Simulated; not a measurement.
The same group exchange along the group B, Al, Ga, In.

Program: an electronic-structure code. Geometries: PBE0-D4/def2-TZVP. ΔE: electronic, gas phase. CCSD(T)/CBS adds triple-zeta CCSD(T) − MP2 to the extrapolated MP2 energy (def2 sets, frozen cores). This one scheme is used for every species. Functionals use def2-TZVPP. Elements past krypton have def2 core potentials. For Br, Ga, In outer-core shells are correlated without core-valence functions, which leaves a few kJ/mol of doubt a bond. Scalar relativity is left out up to krypton.

```
                                                reaction  CCSD(T)/def2-SVP (kcal/mol)  ωB97X-V (kcal/mol)  ωB97M-V (kcal/mol)  CCSD(T)/CBS(def2) (kcal/mol)
                    `ClB(Cl)Br` + CH₄ → `CB(Cl)Cl` + HBr                         14.1                13.0                13.1                          14.0
`[Cl][Al]([Cl])[Br]` + CH₄ → `[CH3][Al]([Cl])[Cl]` + HBr                         36.5                35.4                35.1                          36.4
`[Cl][Ga]([Cl])[Br]` + CH₄ → `[CH3][Ga]([Cl])[Cl]` + HBr                         30.2                28.4                28.2                          27.6
`[Cl][In]([Cl])[Br]` + CH₄ → `[CH3][In]([Cl])[Cl]` + HBr                         33.2                31.5                31.1                          31.4
```

Largest T1 diagnostic: 0.012, for `[CH3][In]([Cl])[Cl]`.

Wall-clock times of runs on species here (2 to 7 atoms): CCSD(T)/def2-SVP single point (10 runs), 0.2 to 11 s each; PBE0-D4/def2-TZVP vibrational analysis (10 runs), 1.7 s to 3.5 min each. They ran on 2 to 4 threads of various AMD EPYC and Arm Neoverse processors (where recorded). Some hosts were shared, so the times are rough. The program was a development build.
